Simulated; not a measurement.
Stretching the Ge1–H2 bond in FGeH (SMILES [F][GeH]) (multiplicity 1 held, fragments rigid). Energies count from the point at 1.615 Å.
Geometry at that point (charge 0, multiplicity 1):
```xyz
3

Ge    -0.1137    -0.2269     0.2808
H     -0.9845    -1.0535    -0.7992
F      0.5137     0.9238    -0.9095
```

R- and RO- levels are restricted; in cc, def2 and unpolarised 6-31G sets they are followed outwards from rest. Unrestricted levels (U-) break spin symmetry where that is lower. Levels need not reach the same state.

Cores are frozen in the correlated methods. Filled d and f shells under p-block atoms count as core.

Run with an electronic-structure code. Values without a source in brackets are computed.

Task: One of these levels gives 286.2 kJ/mol for the energy at R = 5.168 Å. Which?
A. R-B3LYP/cc-pVTZ
B. R-CCSD/cc-pVTZ
C. U-PBE/cc-pVTZ
D. R-HF/cc-pVTZ

Result: C, U-PBE/cc-pVTZ. The others give 590.8 (R-HF/cc-pVTZ), 422.0 (R-B3LYP/cc-pVTZ), 335.6 (R-CCSD/cc-pVTZ). This far out, CCSD on a closed-shell reference ends too high, as do R-HF and R-B3LYP: that is a failure of these restricted methods, not the bond's true energy.

Doubts at one or more of the structures used: a restricted determinant that unrestricted orbitals would lower (R-HF/cc-pVTZ, R-B3LYP/cc-pVTZ, R-CCSD/cc-pVTZ); a spin-contaminated determinant (U-PBE/cc-pVTZ); other coupled-cluster roots lie near (R-CCSD/cc-pVTZ); T1 above 0.05 (R-CCSD/cc-pVTZ).
